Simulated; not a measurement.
The numbers below are computed, except where a source is named.
Eu+, 62 electrons, occupied as [Kr] 4d10 4f7.5 5s1.5 5p6 6s1 (fractional occupations, a model configuration). Code: a radial shooting solver on a logarithmic mesh with Libxc functionals. Model: scalar-relativistic Kohn-Sham, BLYP, spin-unpolarised, spherical densities, point nucleus.

Normalised radial functions P(r) = r R(r), r in bohr:

```
   r/bohr * 4p, o 4d (the largest magnitude, 1.5, reaches the edge; | marks zero, & curves that meet)
 0.001479                             &
 0.002333                             &
 0.003681                             &
 0.005854                             o*
 0.009237                             o *
  0.01457                             o   *
  0.02318                             |o     *
  0.03657                             | o       *
  0.05816                             |    o    *
  0.09176                             | *        o
   0.1448                 *           |             o
   0.2303                 *           |      o
   0.3633                o            |            *
   0.5732    o                        |                          *
   0.9116              o              |            *
    1.438                         o   | *
    2.287                             &
    3.609                             &
    5.694                             &
    9.056                             &
```

4p: eigenvalue -263.00 eV, 2 radial nodes at r = 0.0974, 0.295 bohr, <r> = 0.600 bohr, 90 % of the charge inside 0.873 bohr. 4d: eigenvalue -139.70 eV, 1 radial node at r = 0.273 bohr, <r> = 0.655 bohr, 90 % of the charge inside 0.986 bohr.

Time and hardware: the calculation behind this took 0.17 s of wall time on one thread of Arm Neoverse V2. The host was shared, so the time is rough.
